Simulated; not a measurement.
Results of a calculation; reference values are marked as such.
Task: Es V, configuration [Hg] 5f9 6p5.75 6d0.25 (fractional occupations, a model configuration). Level of theory: Dirac Kohn-Sham, OLYP, spin-unpolarised, spherical densities, point nucleus; open shells fill j = l - 1/2 first (a radial shooting solver on a logarithmic mesh with Libxc functionals).

Spin-orbit splittings of the eigenvalues, e(l+1/2) - e(l-1/2), with zeta = 2 splitting/(2l+1) and mean radii in bohr:

shell  occ.  splitting (eV)  zeta (eV)  <r> j=l-1/2  <r> j=l+1/2
2p        6            5556       3704      0.04023      0.05148
3p        6            1305      870.2       0.1228       0.1430
3d       10           252.5      101.0       0.1227       0.1285
4p        6           353.1      235.4       0.2807       0.3192
4d       10               ?          ?       0.3131       0.3241
4f       14           17.41      4.974       0.3072       0.3125
5p        6           90.99      60.66       0.5953       0.6760
5d       10           13.56      5.425       0.7390       0.7662
5f        9           2.038     0.5824        1.036        1.062
6p     5.75           16.03      10.68        1.365        1.583
6d     0.25           1.421     0.5682        2.101        2.188
7p        0           2.965      1.977        3.154        3.468

Estimate the 4d splitting.

Result: 62.99 eV (zeta = 25.20 eV).

Timing: the calculation behind this took 0.33 s of wall time on one thread of Arm Neoverse N1. The host was shared with other jobs.
